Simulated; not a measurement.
Values are calculated unless marked as measured or tabulated.
Se2+, 32 electrons, occupied as [Ar] 3d10 4s1 4p3 (not the ground configuration). Code: a radial shooting solver on a logarithmic mesh with Libxc functionals. Model: non-relativistic Kohn-Sham, r2SCAN, spin-polarised, spherical densities, point nucleus; open shells are filled with parallel spins first; meta-GGA in the generalised Kohn-Sham scheme.

Radial electron density D(r) = 4 pi r^2 rho(r):

r (bohr)  D(r) (e/bohr)  spin D(r)
0.002506          1.801    0.00145
0.002871          2.306    0.00185
0.00329           2.942    0.00236
0.003739          3.686    0.00296
0.004283          4.663    0.00375
0.004868          5.788    0.00465
0.005578          7.241    0.00581
0.00639           8.994    0.00721
0.007263          10.95    0.00878
0.008321          13.38     0.0107
0.009457          16.00     0.0128
0.01083           19.14     0.0153
0.01241           22.58     0.0180
0.01411           26.02     0.0208
0.01616           29.75     0.0238
0.01837           33.16     0.0266
0.02105           36.44     0.0296
0.02411           39.09     0.0324
0.02741           40.78     0.0350
0.0314            41.52     0.0381
0.03569           41.16     0.0420
0.04088           39.78     0.0480
0.04684           37.73     0.0577
0.05324           35.75     0.0715
0.06099           34.28     0.0927
0.06932           34.14      0.119
0.07942           35.71      0.151
0.09099           38.98      0.183
0.1034            42.96      0.205
0.1185            46.92      0.208
0.1357            49.12      0.180
0.1543            48.52      0.126
0.1768            44.79     0.0498
0.2009            39.16    -0.0141
0.2302            32.71    -0.0360
0.2637            27.93     0.0223
0.2997            26.29      0.154
0.3433            27.60      0.340
0.3902            30.36      0.483
0.4471            32.67      0.517
0.5122            32.45      0.396
0.5822            29.39      0.187
0.667             23.84    -0.0109
0.758             17.80    -0.0328
0.8685            11.99      0.227
0.995             7.730      0.785
1.131             5.295       1.47
1.296             3.995       2.17
1.473             3.426       2.60
1.687             2.999       2.69
1.933             2.476       2.37
2.197             1.865       1.83
2.517             1.201       1.19
2.86             0.6846      0.683
3.277            0.3160      0.316
3.755            0.1193      0.119
4.267           0.03897     0.0390
4.889          0.009387    0.00939
5.557          0.001925    0.00192
6.366         0.0002672   0.000267

D(r) has 3 maxima, at r = 0.0319, 0.141, 0.473 bohr, and minima at 0.0661, 0.302 bohr, inside which lie 2.09, 11.07 electrons.

Timing: the calculation behind this took 0.17 s (wall time) on one thread (processor not recorded).
